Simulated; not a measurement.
Consider the redistribution: `C[S][Hf]([OH])([S]C)[S]C` + `C[SiH2]N[SiH2]Cl` → `C[S][Hf]([Cl])([S]C)[S]C` + `C[SiH2]N[SiH2]O`.

Program: an electronic-structure code. Geometries: PBE0-D4/def2-TZVP. ΔE: electronic, gas phase. CCSD(T)/CBS adds triple-zeta CCSD(T) − MP2 to the extrapolated MP2 energy (def2 sets, frozen cores). Functionals use def2-TZVPP. def2 core potentials past Kr. For Hf outer-core shells are correlated without core-valence functions, which leaves a few kJ/mol of doubt a bond. Each species was taken in one conformer, which may not be the lowest. Close contacts that the SMILES don't draw, and that count in the energies: H···Hf 2.72 Å in `C[S][Hf]([Cl])([S]C)[S]C`.

```
                   species  r2SCANh energy (Eh)
`C[S][Hf]([OH])([S]C)[S]C`          -1438.29076
        `C[SiH2]N[SiH2]Cl`          -1136.90054
`C[S][Hf]([Cl])([S]C)[S]C`          -1822.67078
         `C[SiH2]N[SiH2]O`           -752.53267
```

**Question.** Work out ΔE.

**Answer.** ΔE = (-1822.67078) + (-752.53267) − (-1438.29076) − (-1136.90054) = -0.01215 Eh = -31.9 kJ/mol. CCSD(T)/CBS gives -32.1 kJ/mol.

Largest T1 diagnostic among the species: 0.015.

In def2-TZVPP, CCSD(T) changes the Hartree–Fock value by −7.0 kJ/mol (the triples alone add −2.6 kJ/mol) and MP2 changes it by −12.0 kJ/mol. From PBE to PBE0 (25 % exact exchange), in def2-TZVPP and without D4, ΔE moves by −3.5 kJ/mol.

Wall-clock times of runs on species here (13 to 18 atoms): PBE0-D4/def2-TZVPP single point (4 runs), 2.4 to 5 s each on 4 threads, plus one NVIDIA H100 GPU for 2 of the runs; PBE0-D4/def2-TZVP vibrational analysis (2 runs), 3.8 to 4.1 min each on 4 threads. They ran on various AMD EPYC and Arm Neoverse processors. The hosts and some GPUs were shared, and the program was a development build.
